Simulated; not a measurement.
cis-[VBr2(ox)2]2- (VC₄Br₂O₈²⁻). Total charge -2; doublet. Geometry PBE-D4/def2-SVP.

| atom | x (Å) | y (Å) | z (Å) |
| --- | --- | --- | --- |
| Br1 | 0.718 | -2.423 | -2.086 |
| Br2 | 1.046 | 1.114 | -2.899 |
| C3 | 0.868 | -1.291 | 1.678 |
| C4 | 2.187 | -0.598 | 1.170 |
| C5 | -2.328 | 0.703 | -0.769 |
| C6 | -1.480 | 1.744 | 0.050 |
| O7 | -0.064 | -1.214 | 0.773 |
| O8 | 0.804 | -1.817 | 2.786 |
| O9 | 3.221 | -0.543 | 1.817 |
| O10 | 2.005 | -0.113 | -0.047 |
| O11 | -1.539 | -0.233 | -1.269 |
| O12 | -3.538 | 0.778 | -0.920 |
| O13 | -2.004 | 2.708 | 0.604 |
| O14 | -0.219 | 1.424 | 0.026 |
| V15 | 0.324 | -0.241 | -0.916 |

Single mean-field runs in def2-TZVP are fitted with def2-universal-jkfit. A multiply charged anion in the gas phase is held together partly by the finite basis. At PBE-D4/def2-SVP, PBE-D4/def2-TZVP, BLYP-D4/def2-TZVP, r2SCAN-D4/def2-TZVP the highest occupied level of the charge -2 doublet lies above zero (up to 2.21 eV). The electron is either unbound and held by the finite basis, or the level is raised by self-interaction error.

Q: Estimate the α-spin orbital energies around the gap (eV) with PBE-D4/def2-SVP, PBE-D4/def2-TZVP, BLYP-D4/def2-TZVP, r2SCAN-D4/def2-TZVP, PBE0-D4/def2-TZVP.

A: 
```csv
orbital,PBE-D4/def2-SVP,PBE-D4/def2-TZVP,BLYP-D4/def2-TZVP,r2SCAN-D4/def2-TZVP,PBE0-D4/def2-TZVP
HOMO−13,-0.87,-1.39,-1.25,-1.79,-2.99
HOMO−12,-0.64,-1.16,-1.02,-1.58,-2.90
HOMO−11,-0.60,-1.11,-0.94,-1.53,-2.68
HOMO−10,-0.46,-0.96,-0.80,-1.34,-2.48
HOMO−9,0.08,-0.44,-0.31,-0.83,-2.06
HOMO−8,0.17,-0.35,-0.22,-0.78,-2.01
HOMO−7,0.45,-0.09,0.07,-0.46,-1.66
HOMO−6,0.48,-0.06,0.08,-0.45,-1.59
HOMO−5,0.59,0.06,0.18,-0.35,-1.43
HOMO−4,0.70,0.16,0.31,-0.21,-1.22
HOMO−3,1.08,0.54,0.63,0.18,-1.00
HOMO−2,1.09,0.55,0.64,0.19,-0.96
HOMO−1,1.16,0.60,0.74,0.24,-0.85
HOMO,2.21,1.75,1.81,1.00,-0.78
LUMO,2.57,2.12,2.23,1.88,2.65
LUMO+1,2.74,2.29,2.40,2.06,2.80
LUMO+2,4.79,4.25,4.37,4.22,4.83
LUMO+3,4.84,4.32,4.44,4.30,4.92
LUMO+4,4.90,4.38,4.48,4.33,5.21
LUMO+5,5.04,4.54,4.61,4.48,5.39
β HOMO,1.18,0.62,0.77,0.27,-0.72
β LUMO,3.13,2.67,2.73,2.66,3.35
```

Wall-clock times with 15 atoms in the input: BLYP-D4/def2-TZVP single point, 6.5 s on one NVIDIA H100 GPU, with 2 threads; PBE0-D4/def2-TZVP single point, 8 s on one NVIDIA H100 GPU, with 2 threads; PBE-D4/def2-TZVP single point, 9 s on one NVIDIA H100 GPU, with 2 threads; r2SCAN-D4/def2-TZVP single point, 12 s on one NVIDIA H100 GPU, with 2 threads; PBE-D4/def2-SVP single point, 25 s on 2 threads. They ran on 2 threads of AMD EPYC 7R13, plus one NVIDIA H100 GPU for 4 of the runs. Each time covers all that its run computed. The hosts and some GPUs were shared, so the times are rough. The program was a development build.
